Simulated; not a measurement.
Reactions of C2H8O3SSi (`CCS[Si](O)(O)O`).

Isolated molecules relaxed with PBE0-D4/def2-TZVP; ΔE leaves out vibrations. CCSD(T)/CBS is the MP2 limit (def2-TZVPP, def2-QZVPP) plus CCSD(T) − MP2 in def2-TZVPP, frozen cores. def2 core potentials past Kr. For In outer-core shells are correlated without core-valence functions, which leaves a few kJ/mol of doubt a bond. One conformer a species, not always the lowest. Close contacts that the SMILES don't draw, and that count in the energies: O···In 2.38 Å in `[CH3][In]([F])[O][Si](O)(O)O`.

Order these by ΔE at CCSD(T)/CBS, lowest first. (Best estimate.)
A. `CCS[Si](O)(O)O` + `[SiH3]SS` → `O[Si](O)(O)S` + `CCSS[SiH3]`
B. `CCS[Si](O)(O)O` + `[CH3][In]([OH])[F]` → `[CH3][In]([F])[O][Si](O)(O)O` + `CCS`
C. `CCS[Si](O)(O)O` + ethanol → `CCO[Si](O)(O)O` + `CCS`
D. `CCS[Si](O)(O)O` + `CSC[SiH2]O` → `O[SiH2]C[Si](O)(O)O` + `CCSSC`
E. `CCS[Si](O)(O)O` + `C[O][AlH2]` → `O[Si](O)(O)[O][AlH2]` + `CCSC`
F. `CCS[Si](O)(O)O` + `CBO` → `CBOCC` + `O[Si](O)(O)S`

E (-31.8 kcal/mol), B (-26.3 kcal/mol), C (-13.4 kcal/mol), A (-4.6 kcal/mol), D (+0.4 kcal/mol), F (+7.4 kcal/mol).

Largest T1 diagnostic: 0.016, for `[CH3][In]([OH])[F]`.

Wall-clock times of runs on species here: PBE0-D4/def2-TZVP vibrational analysis (14 runs), 27 s to 9.5 min each. They ran on 2 to 4 threads of various AMD EPYC, Arm Neoverse and Intel Xeon processors (where recorded), plus one NVIDIA H100 GPU for one of the runs. Some shared hosts and GPUs; development build.
